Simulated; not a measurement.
Input (PBE0/def2-QZVPP):
A basis named .json is the Basis Set Exchange file of that set.

Input:
```yaml
crystal:
  periodic: [false, false, false]
  atoms:
    - {symbol: Pb, position_ang: [0.00370110, -0.00395228, 0.48272304]}
    - {symbol: Cl, position_ang: [1.30562040, 1.59907514, -1.16127885]}
    - {symbol: Cl, position_ang: [-1.32347278, -1.58001119, -1.16714994]}
basis:
  gaussian:
    orbitals: def2-QZVPP.json
hamiltonian:
  xc: {name: PBE0}
total_charge: -1
magnetization: {spin_polarized: true, initial_magnetization: 1}
```

End of the output:

```
integrals: 0.15 GiB planned
1197 factors; their error is unknown
mean field: 1.63 GiB planned
mean field evaluation 1: about -30291.4296 eV, gradient 9.3e0 eV
mean field evaluation 2: about -30291.3762 eV, gradient 1.1e1 eV
mean field evaluation 4: about -30291.7361 eV, gradient 3.4e-1 eV
mean field evaluation 8: about -30291.8086 eV, gradient 2.0e-1 eV
mean field evaluation 16: about -30291.8087 eV, gradient 5.2e-5 eV
mean field -30291.80867703 eV, -1113.2034363555 hartree, gradient 5.2e-5 eV, S^2 0.753072; 1 other end points of the search recorded, 0 dependent functions left out
reference -30291.80870682 eV, -1113.2034374503 hartree; 29, 28 occupied and 193, 194 virtual orbitals, 1197 factors
Total energy: -30291.80870682 eV, -1113.2034374503 hartree
```
